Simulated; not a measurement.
`NCC(=O)[SeH]` + H₂ → `O=C[SeH]` + CH₃NH₂  (hydrogenolysis of a C–C bond)

Computed with an electronic-structure code on PBE0-D4/def2-TZVP structures; ΔE is electronic, products minus reactants. CCSD(T)/CBS adds triple-zeta CCSD(T) − MP2 to the extrapolated MP2 energy (def2 sets, frozen cores). This one scheme is used for every species. DFT in def2-TZVPP. B3LYP here is the variant with VWN-RPA as its local correlation; programs differ in this. For Se outer-core shells are correlated without core-valence functions, which leaves a few kJ/mol of doubt a bond. Scalar relativity is left out up to krypton. Each species was taken in one conformer, which may not be the lowest.

`NCC(=O)[SeH]`:

Cartesian coordinates in Å:
```
N -0.855 1.277 0.703
C -0.101 0.478 -0.217
C 0.258 -0.919 0.275
O -0.048 -1.355 1.341
Se 1.287 -2.025 -0.960
H -0.348 1.393 1.572
H -1.726 0.818 0.941
H -0.650 0.362 -1.157
H 0.836 0.983 -0.477
H 1.348 -1.010 -2.021
```

H₂:

Cartesian coordinates in Å:
```
H 0.274 -0.139 0.212
H -0.274 0.139 -0.212
```

`O=C[SeH]`:

Cartesian coordinates in Å:
```
O 0.224 1.765 0.020
C -0.004 0.616 -0.190
Se 0.362 -0.777 1.091
H -0.443 0.236 -1.130
H -0.139 -1.840 0.209
```

CH₃NH₂:

```xyz
7

C     0.347    0.191   -0.407
N    -0.583    0.020    0.696
H     0.708   -0.740   -0.868
H     1.219    0.751   -0.061
H    -0.125    0.789   -1.190
H    -0.161   -0.523    1.437
H    -1.405   -0.488    0.393
```

| level | ΔE (eV) |
| --- | --- |
| PBE-D4 | -0.13 |
| r2SCAN-D4 | -0.11 |
| B3LYP-D4 | -0.19 |
| B2PLYP | -0.24 |
| PBE | -0.21 |
| HF/def2-TZVPP | -0.40 |
| MP2/def2-TZVPP | -0.11 |
| SCS-MP2/def2-QZVPP | -0.18 |

Problem. What does CCSD(T)/CBS give? (An estimate is asked.)

Solution. The program gave: -0.16 eV. The listed levels differ from it by 0.03, 0.05, -0.03, -0.08, -0.05, -0.24, 0.05, -0.02 eV.

Largest T1 diagnostic among the species: 0.015.

In def2-TZVPP, CCSD(T) changes the Hartree–Fock value by +0.23 eV (the triples alone add +0.06 eV) and MP2 changes it by +0.29 eV. The D4 term adds +0.13 eV with B3LYP and +0.07 eV with PBE0; it sums over pairs of atoms, weighted by their polarisabilities, and B3LYP, whose exchange is more repulsive, gets the larger term.

CCSD(T)/CBS has its own doubt, a few kJ/mol and more with outer-core shells, so smaller differences from it don't rank the levels.

Wall-clock times of runs on species here (2 to 10 atoms): CCSD(T)/def2-QZVPP single point, 0.15 s on 2 threads; PBE0-D4/def2-TZVPP single point (4 runs), 0.05 to 3.5 s each on 2 to 4 threads; B3LYP-D4/def2-TZVPP single point (4 runs), 0.1 to 5.5 s each on 2 to 4 threads; PBE0-D4/def2-TZVP relaxation (4 runs), 0.15 to 41 s each on 2 to 4 threads; MP2/def2-QZVPP single point (3 runs), 4.9 to 27 s each on 2 to 4 threads; PBE0-D4/def2-TZVP vibrational analysis (3 runs), 0.15 to 69 s each on 2 threads. They ran on Arm Neoverse N1 or Arm Neoverse V1 (where recorded). Some hosts were shared, and the program was a development build.
